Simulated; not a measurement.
`COC1[SiH2][SiH2]1`. Total charge 0; spin multiplicity 1.

Z-matrix (Å, degrees):
```
C
O 1 1.403
H 1 1.090 2 107.5
H 1 1.098 2 111.4 3 119.6
H 1 1.099 2 111.1 3 -119.5
C 2 1.393 1 112.6 3 178.8
Si 6 1.898 2 122.2 1 -162.0
Si 6 1.925 2 125.0 1 -71.4
H 6 1.102 2 113.5 1 64.2
H 7 1.481 6 115.2 2 17.7
H 7 1.483 6 117.5 2 -120.0
H 8 1.483 6 118.3 2 124.1
H 8 1.483 6 115.7 2 -15.4
```

Question: What are the harmonic wavenumbers in cm⁻¹ at PBE0-D4/def2-TZVP (finite differences of forces, unscaled)? (Estimate.)

Answer: Computed: 98, 156, 165, 244, 332, 343, 438, 451, 527, 576, 603, 666, 692, 750, 900, 903, 940, 1026, 1174, 1181, 1218, 1306, 1463, 1476, 1495, 2226, 2232, 2250, 2260, 2980, 2989, 3041, 3136.

Question: Is this a minimum?

Answer: Yes, all 33 modes are real.

Question: Give the ideal-gas thermochemistry at 298.15 K and 1 bar (rigid rotor, harmonic oscillator; point group C1, symmetry number 1).

Answer: Zero-point energy 240.7 kJ/mol; H(298) − E = 263.5 kJ/mol; entropy 354.6 J/(mol·K), of which translation 166.8, rotation 114.4, vibration 73.5; G(298) − E = 157.8 kJ/mol. Modes under 100 cm⁻¹ are hindered rotations or soft bends, so the harmonic entropy is rough.

Wall times of runs on this molecule (13 atoms): PBE0-D4/def2-TZVP relaxation, 33 s; PBE0-D4/def2-TZVP vibrational analysis, 3 min. They ran on 4 threads of Intel Xeon 6975P-C. The hosts were shared with other jobs. The program was a development build.
